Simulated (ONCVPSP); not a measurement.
## Pseudopotential generation for Co: ONCV, PBE, scalar-relativistic.

Input for ONCVPSP 4.0.1:

```
# ATOM AND REFERENCE CONFIGURATION
# atsym  z   nc   nv     iexc    psfile
  Co 27.00    3    5        4      upf
#
#   n    l    f
    1    0    2.00
    2    0    2.00
    2    1    6.00
    3    0    2.00
    3    1    6.00
    3    2    7.00
    4    0    1.75
    4    1    0.25
#
# PSEUDOPOTENTIAL AND OPTIMIZATION
# lmax
    2
#
#   l,   rc,      ep,       ncon, nbas, qcut
    0    1.20    0.00    4    8    8.20
    1    1.35    0.00    4    7    8.90
    2    1.10    0.00    4    9   15.00
#
# LOCAL POTENTIAL
# lloc, lpopt,  rc(5),   dvloc0
    4    5    0.95    0.00
#
# VANDERBILT-KLEINMAN-BYLANDER PROJECTORs
# l, nproj, debl
    0    3    1.50
    1    2    0.60
    2    1    4.00
#
# MODEL CORE CHARGE
# icmod, fcfact, rcfact
    3    4.50    1.40
#
# LOG DERIVATIVE ANALYSIS
# epsh1, epsh2, depsh
   -5.00    5.00    0.04
#
# OUTPUT GRID
# rlmax, drl
    6.00    0.01
#
# TEST CONFIGURATIONS
# ncnf
    4
# nvcnf
#   n    l    f
    5
    3    0    2.00
    3    1    6.00
    3    2    7.00
    4    0    2.00
    4    1    0.00
#
    5
    3    0    2.00
    3    1    6.00
    3    2    7.00
    4    0    1.00
    4    1    0.00
#
    5
    3    0    2.00
    3    1    6.00
    3    2    7.00
    4    0    0.00
    4    1    0.00
#
    5
    3    0    2.00
    3    1    6.00
    3    2    5.00
    4    0    0.00
    4    1    0.00
#
```

Command:

```bash
oncvpsp.x < Co.dat > Co.out
```

Output (shortened: citation, most of the input echo, consistency checks and plot data are left out):

```
ONCVPSP  (Optimized Norm-Conservinng Vanderbilt PSeudopotential)
scalar-relativistic version 4.0.1

#   n    l    f        energy (Ha)
    1    0    2.00    -2.7905983E+02
    2    0    2.00    -3.3055345E+01
    2    1    6.00    -2.8312462E+01
    3    0    2.00    -3.7817517E+00
    3    1    6.00    -2.4306088E+00
    3    2    7.00    -3.1951103E-01
    4    0    1.75    -2.1283534E-01
    4    1    0.25    -5.5886564E-02

Reference configufation results
  iterations    35
  all-electron total energy (Ha)   -1.39310710D+03

Begin loop to  construct optimized pseudo wave functions
and semi-local pseudopoentials for all angular momenta

   Wellstate for l =  0  n =  5
     eigenvalue =   1.2872
     asymptotic potential =   1.7872
     half-point radius =  3.2637

Calculating optimized projector #   1

 for l=   0

    Fraction of norm inside rc  0.919132
    Optimizing pswf for qcut=   8.19 a_B^-1,  ecut=  33.55 Ha
    Residual kinetic energy error=  1.81D-04 Ha

    Energy error per electron        Cutoff
         Ha          eV             Ha
         0.01000     0.27211       18.57
         0.00100     0.02721       27.95
         0.00010     0.00272       48.11
         0.00001     0.00027      121.63

Calculating optimized projector #   2

 for l=   0

    Fraction of norm inside rc  0.033401
    Optimizing pswf for qcut=   8.19 a_B^-1,  ecut=  33.55 Ha
    Residual kinetic energy error=  7.41D-05 Ha

    Energy error per electron        Cutoff
         Ha          eV             Ha
         0.01000     0.27211        7.81
         0.00100     0.02721       23.80
         0.00010     0.00272       32.72
         0.00001     0.00027       81.11

Calculating optimized projector #   3

 for l=   0

    Fraction of norm inside rc  0.047886
    Optimizing pswf for qcut=   8.19 a_B^-1,  ecut=  33.55 Ha
    Residual kinetic energy error=  1.86D-04 Ha

    Energy error per electron        Cutoff
         Ha          eV             Ha
         0.01000     0.27211        9.68
         0.00100     0.02721       27.49
         0.00010     0.00272       35.87
         0.00001     0.00027       83.24

Calculating optimized projector #   1

 for l=   1

    Fraction of norm inside rc  0.929481
    Optimizing pswf for qcut=   8.89 a_B^-1,  ecut=  39.52 Ha
    Residual kinetic energy error=  4.48D-05 Ha

    Energy error per electron        Cutoff
         Ha          eV             Ha
         0.01000     0.27211       26.43
         0.00100     0.02721       32.54
         0.00010     0.00272       38.01
         0.00001     0.00027       72.89

Calculating optimized projector #   2

 for l=   1

    Fraction of norm inside rc  0.015147
    Optimizing pswf for qcut=   8.89 a_B^-1,  ecut=  39.52 Ha
    Residual kinetic energy error=  3.21D-06 Ha

    Energy error per electron        Cutoff
         Ha          eV             Ha
         0.01000     0.27211       15.72
         0.00100     0.02721       24.42
         0.00010     0.00272       31.45
         0.00001     0.00027       37.23

Calculating optimized projector #   1

 for l=   2

    Fraction of norm inside rc  0.629923
    Optimizing pswf for qcut=  15.00 a_B^-1,  ecut= 112.45 Ha
    Residual kinetic energy error=  7.30D-07 Ha

    Energy error per electron        Cutoff
         Ha          eV             Ha
         0.01000     0.27211       68.08
         0.00100     0.02721       82.18
         0.00010     0.00272       93.26
         0.00001     0.00027      102.03

Construct Vanderbilt / Kleinmman-Bylander projectors

B matrix Hermiticity error, ll=   0
   1   2    3.6360E-04
   1   3   -5.9924E-04
   2   3    4.9905E-05

  Orthonormal projector coefficients  8.9865E+01  1.1511E+01  2.3301E+00

B matrix Hermiticity error, ll=   1
   1   2    1.3449E-04

  Orthonormal projector coefficients  3.8227E+00 -8.5417E-01

Model core correction analysis
  based on d2Exc/dn_idn_j

d2excae - all-electron derivatives

   -4.337544D-02   -4.015851D-02   -2.892129D-02   -1.986867D-03
   -7.056621D-04
   -4.015874D-02   -3.845018D-02   -2.855316D-02   -2.372224D-03
   -7.857078D-04
   -2.892173D-02   -2.855341D-02   -2.618794D-02   -6.978820D-03
   -2.743629D-03
   -1.986665D-03   -2.371834D-03   -6.977244D-03   -3.212002D-02
   -2.428869D-02
   -7.056507D-04   -7.856382D-04   -2.742341D-03   -2.427599D-02
   -3.145252D-02

d2excps - pseudofunction derivatives with no core correction

   -5.038025D-02   -4.064207D-02   -3.127764D-02   -2.613500D-03
   -7.747284D-04
   -4.064327D-02   -3.926638D-02   -3.148139D-02   -2.394737D-03
   -8.119135D-04
   -3.127851D-02   -3.148159D-02   -2.805031D-02   -7.062636D-03
   -2.812043D-03
   -2.613465D-03   -2.394343D-03   -7.061064D-03   -3.216305D-02
   -2.429120D-02
   -7.747508D-04   -8.118438D-04   -2.810757D-03   -2.427850D-02
   -3.145305D-02

rms 2nd derivative error    1.819326E-03

rmatch, rhocmatch    0.3873   55.5849

Teter function model core charge with specified parameters

d2excps - pseudofunction derivatives with core correction

   -3.886821D-02   -3.730632D-02   -2.948201D-02   -1.818005D-03
   -6.689298D-04
   -3.730625D-02   -3.761954D-02   -3.033347D-02   -2.161760D-03
   -7.570199D-04
   -2.948216D-02   -3.033369D-02   -2.714819D-02   -6.939300D-03
   -2.774629D-03
   -1.817779D-03   -2.161361D-03   -6.937725D-03   -3.210875D-02
   -2.428411D-02
   -6.689099D-04   -7.569492D-04   -2.773342D-03   -2.427141D-02
   -3.145135D-02

rms 2nd derivative error    1.346425E-03

Pseudoatom total energy -145.364611

Diagnostic tests using Vanderbilt-Kleinman-Bylander pseudopotentials
  1 or more projectors used as specified by nproj input data

   l    rcore       rmatch      e in        delta e   norm test  slope test

   0   1.2068812   1.2435247  -3.7817517   0.0000029   1.0001975   1.0001915
   0   1.2068812   1.2435247  -0.2128353   0.0000069   1.0000596   1.0000496
   0   1.2068812   1.2435247   1.2871647   0.0000789   1.0003727   1.0003727

   1   1.3521540   1.3932083  -2.4306088  -0.0000249   1.0001796   1.0001766
   1   1.3521540   1.3932083  -0.0558866   0.0000020   1.0000343   1.0000480

   2   1.1033030   1.1368017  -0.3195110  -0.0000010   1.0000012   1.0000103

 Testing for bound ghosts
   n   l    E NL Schr. Eq   E Basis Diag.   E Cutoff

   1   0       -3.781749       -3.781744    240.36
   2   0       -0.212828       -0.007723    240.36

   2   1       -2.430634       -2.430625    122.43
   3   1       -0.055885        0.188430    122.43

   3   2       -0.319512       -0.305310    282.78

 Testing for highly-localized positive-energy ghosts
       l    <radius>/rc     E Basis Diag.   E Cutoff

       0        0.743771       36.687527    240.36  WARNING - GHOST(+)

       0        0.335803      218.642803    240.36  WARNING - GHOST(+)

Test configuration 0

   n   l     f        eae           eps        diff
   1   0  2.0000 -279.05982727
   2   0  2.0000  -33.05534503
   2   1  6.0000  -28.31246208
   3   0  2.0000   -3.78175168   -3.78174882    2.87D-06
   3   1  6.0000   -2.43060882   -2.43063377   -2.49D-05
   3   2  7.0000   -0.31951103   -0.31951207   -1.04D-06
   4   0  1.7500   -0.21283534   -0.21282842    6.92D-06
   4   1  0.2500   -0.05588656   -0.05588456    2.00D-06

    Total energies and differences
      AE_ref= -1.39310710D+03  AE_tst= -1.39310710D+03  dif=  0.00D+00
      PS_ref= -1.45364611D+02  PS_tst= -1.45364611D+02  dif= -5.68D-14
      PSP excitation error=  5.68D-14

Test configuration 1

   n   l     f        eae           eps        diff
   1   0  2.0000 -279.04129361
   2   0  2.0000  -33.03777093
   2   1  6.0000  -28.29482653
   3   0  2.0000   -3.76330270   -3.76328120    2.15D-05
   3   1  6.0000   -2.41210144   -2.41212724   -2.58D-05
   3   2  7.0000   -0.30149814   -0.30148556    1.26D-05
   4   0  2.0000   -0.20102196   -0.20101826    3.70D-06

    Total energies and differences
      AE_ref= -1.39310710D+03  AE_tst= -1.39314596D+03  dif= -3.89D-02
      PS_ref= -1.45364611D+02  PS_tst= -1.45403469D+02  dif= -3.89D-02
      PSP excitation error=  3.05D-06

Test configuration 2

   n   l     f        eae           eps        diff
   1   0  2.0000 -279.36759378
   2   0  2.0000  -33.35691557
   2   1  6.0000  -28.61456758
   3   0  2.0000   -4.08745788   -4.08735820    9.97D-05
   3   1  6.0000   -2.73676600   -2.73671114    5.49D-05
   3   2  7.0000   -0.62324404   -0.62331561   -7.16D-05
   4   0  1.0000   -0.46903058   -0.46899440    3.62D-05

    Total energies and differences
      AE_ref= -1.39310710D+03  AE_tst= -1.39281409D+03  dif=  2.93D-01
      PS_ref= -1.45364611D+02  PS_tst= -1.45071585D+02  dif=  2.93D-01
      PSP excitation error= -1.33D-05

Test configuration 3

psatom: WARNING lschvkbb convergence error n,l,iter=   3   1   4
ea(ii),et,emin,emax -6.037007E-02 -6.640707E-02 -6.640707E-02 -6.640707E-02
run_config: WARNING for fully non-local PS atom, stg. 1
 WARNING no output for configuration 4

Test configuration 4

psatom: WARNING lschvkbb convergence error n,l,iter=   3   1   3
ea(ii),et,emin,emax -5.588456E-02 -6.147302E-02 -6.147302E-02 -6.147302E-02
run_config: WARNING for fully non-local PS atom, stg. 1
 WARNING no output for configuration 5
```

The run took about 2.9 s on one core of a shared server CPU.
